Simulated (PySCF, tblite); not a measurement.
Species: C6H8FNS.
Structure used (GFN2-xTB), in Å, numbered top down from 1:
```
atom  x, y, z in Å
C1     2.3109   -0.6804    0.1816
N2     0.9565   -0.7542   -0.3249
C3     0.0344    0.2296   -0.0094
C4     0.3221    1.6086    0.2173
F5     1.5683    2.1243    0.2240
C6    -0.7670    2.3888    0.4277
S7    -2.2075    1.4673    0.3433
C8    -1.3195    0.0074    0.0403
C9    -2.0315   -1.2870   -0.1597
H10    2.3579   -0.6538    1.2781
H11    2.8547   -1.5543   -0.1718
H12    2.8011    0.2093   -0.2082
H13    0.5559   -1.6797   -0.2551
H14   -0.7931    3.4421    0.6160
H15   -1.6838   -2.0376    0.5530
H16   -3.0991   -1.1460   -0.0152
H17   -1.8674   -1.6725   -1.1671
```

Jobs on this species (17 atoms, 76 electrons) with PySCF (density fitting) and tblite. Hardware of each: Arm Neoverse V1, one thread, shared host. The host was shared with other jobs, so the times are rough.

| level and settings | work | basis functions | SCF cycles | wall time |
| --- | --- | --- | --- | --- |
| GFN2-xTB | Hessian by finite differences | – | – | – |
| GFN2-xTB | L-BFGS relaxation | – | – | – |
| PBE0/pcSseg-1 | shieldings, ring-centre shieldings, charges and field gradients, density and orbital grids written | 200 | ? | ? |

Task: Fill in the missing figures.

Result: 
- PBE0/pcSseg-1; shieldings, ring-centre shieldings, charges and field gradients, density and orbital grids written: 44 s, 14 SCF cycles
